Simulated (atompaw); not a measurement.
An all-electron radial function and its pseudo partner (Cm)

Columns: radius, all-electron u(r) and pseudo u(r) of the 6d shell (level -2.01 eV) of curium in the configuration [Xe] 4f14 5d10 5f7 6s2 6p6 6d1 7s2 7p0; PBE, scalar-relativistic, PAW (atompaw) scheme, atompaw 4.2.0.5.

```tsv
r (bohr)	all-electron	pseudo
0.115	-0.0774	0.0006
0.231	0.1581	0.0046
0.346	0.0705	0.0150
0.462	-0.1278	0.0342
0.577	-0.2420	0.0631
0.692	-0.2454	0.1021
0.808	-0.1707	0.1505
0.923	-0.0588	0.2056
1.038	0.0629	0.2650
1.154	0.1795	0.3261
1.269	0.2812	0.3847
1.385	0.3671	0.4388
1.500	0.4356	0.4854
1.615	0.4887	0.5234
1.731	0.5288	0.5527
1.846	0.5571	0.5730
1.962	0.5761	0.5858
2.077	0.5872	0.5923
2.192	0.5921	0.5941
2.308	0.5921	0.5925
2.423	0.5883	0.5883
2.538	0.5815	0.5815
2.654	0.5723	0.5723
2.769	0.5615	0.5615
2.885	0.5492	0.5492
3.000	0.5362	0.5362
```

Task: How many radial nodes do the two functions have?

Result: The all-electron 6d function has n − l − 1 = 3; the pseudo-wave has 0, since the states of the same l below it are removed with the core.

Task: At about which radius was the pseudo-wave matched?

Result: 2.45 bohr. The columns agree to 0.0005 from 2.31 bohr on; several derivatives are matched, so the curves merge somewhat inside the radius.

Task: Where does each function peak?

Result: Outermost all-electron maximum near 2.19 bohr, pseudo maximum near 2.19 bohr (to the table’s step).

Task: Is the pseudo-wave norm-conserving?

Result: No, it belongs to a PAW set: the norm inside the radius is not constrained, and the difference is carried by the augmentation charge.

The atompaw run behind this took 15 s (wall time) on one thread (processor not recorded).
